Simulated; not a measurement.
Question: All-electron atom: the uranium ion U4+ in [Rn] 5f1 7s1 (not the ground configuration). All-electron calculation, scalar-relativistic Kohn-Sham, LDA (Slater exchange, Perdew-Wang correlation), spin-polarised, spherical densities, finite nucleus; open shells are filled with parallel spins first (spin-orbit coupling, left out, can overturn this in heavy ions); Fermi nuclear charge, rms radius 5.8571 fm. Program: a radial shooting solver on a logarithmic mesh with Libxc functionals. Some entries of the table are withheld. Estimate them.

orbital  occ.  eigenvalue (Ry)  <1/r> (bohr^-1)  <r^2> (bohr^2)
1s up       1        -8517.059            122.4       0.0002623
1s down     1        -8517.058            122.4       0.0002623
2s up       1        -1595.625            28.87        0.003918
2s down     1        -1595.624            28.87        0.003918
2p up       3        -1327.862            24.15        0.003498
2p down     3        -1327.861            24.15        0.003498
3s up       1        -405.5113            10.65         0.02509
3s down     1        -405.5028            10.65         0.02509
3p up       3        -331.1361            9.315         0.02688
3p down     3        -331.1275            9.315         0.02687
3d up       5        -266.2381            8.646         0.02237
3d down     5        -266.2310            8.646         0.02237
4s up       1        -105.8548            4.649          0.1159
4s down     1        -105.8479            4.649          0.1159
4p up       3        -81.53450            4.091          0.1352
4p down     3        -81.52793            4.091          0.1352
4d up       5        -56.96542            3.697          0.1476
4d down     5        -56.95826            3.697          0.1476
4f up       7        -30.91131            3.354          0.1472
4f down     7        -30.90174            3.354          0.1471
5s up       1        -26.23080            2.101          0.4959
5s down     1        -26.20113            2.103          0.4955
5p up       3        -18.66598            1.815          0.6295
5p down     3        -18.62824            1.817          0.6287
5d up       5        -10.67019            1.511          0.8696
5d down     5        -10.62378            1.512          0.8684
6s up       1         -6.62671              (1)           2.247
6s down     1         -6.57603              (2)           2.248
6p up       3         -4.63921           0.7672           3.195
6p down     3         -4.59083           0.7677           3.184
5f up       1         -3.40846            1.022           1.909
5f down     0         -3.35565            1.022           1.904
7s up       1              (3)           0.4355           9.608
7s down     0              (4)           0.4352           9.674

Answer: 
(1) 6s up <1/r> (bohr^-1): 0.9309
(2) 6s down <1/r> (bohr^-1): 0.9301
(3) 7s up eigenvalue (Ry): -2.44370
(4) 7s down eigenvalue (Ry): -2.36905

Cost: the calculation behind this needed 0.5 s on one thread (processor not recorded).
